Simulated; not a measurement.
Reaction (ligand exchange at a B–O bond): `BO[SiH3]` + `C=CCN` → `BNCC=C` + `O[SiH3]`

Isolated molecules relaxed with PBE0-D4/def2-TZVP; ΔE leaves out vibrations. CCSD(T)/CBS adds triple-zeta CCSD(T) − MP2 to the extrapolated MP2 energy (def2 sets, frozen cores). Functionals use def2-TZVPP. Each species was taken in one conformer, which may not be the lowest.

```tsv
level	ΔE (kJ/mol)	difference from CCSD(T)/CBS
PBE-D4	-32.2	-7.7
r2SCANh-D4	-26.9	-2.4
revPBE	-28.6	-4.1
r2SCANh	-26.6	-2.1
LC-ωPBE	-26.6	-2.1
CCSD/def2-SVP	-19.5	5.0
SCS-MP2/def2-TZVPP	-22.4	2.1
HF/def2-QZVPP	-7.6	16.9
MP2/def2-QZVPP	-26.3	-1.8
SCS-MP2/def2-QZVPP	-22.2	2.3
CCSD(T)/CBS	-24.5	0
```

Largest T1 diagnostic among the species: 0.013.

In def2-TZVPP, CCSD(T) changes the Hartree–Fock value by −15.6 kJ/mol (the triples alone add −2.3 kJ/mol) and MP2 changes it by −17.8 kJ/mol. From PBE to PBE0 (25 % exact exchange), in def2-TZVPP and without D4, ΔE moves by +3.0 kJ/mol. Leaving LDA and LC-ωPBE aside and taking each functional with its dispersion term where it has one, the values, not all of them listed here, spread over 12.3 kJ/mol, from PBE-D4 to BHLYP-D4. LDA lies −8.3 kJ/mol from PBE without D4.

CCSD(T)/CBS has its own doubt, a few kJ/mol and more with outer-core shells, so smaller differences from it don't rank the levels.

Wall-clock times of runs on species here (6 to 13 atoms): PBE0-D4/def2-TZVPP single point (4 runs), 1 to 2.7 s each; PBE0-D4/def2-TZVP vibrational analysis (4 runs), 22 s to 2.8 min each. They ran on 2 to 4 threads of Arm Neoverse V1 or Arm Neoverse V2 (where recorded). Some hosts were shared, so the times are rough. The program was a development build.
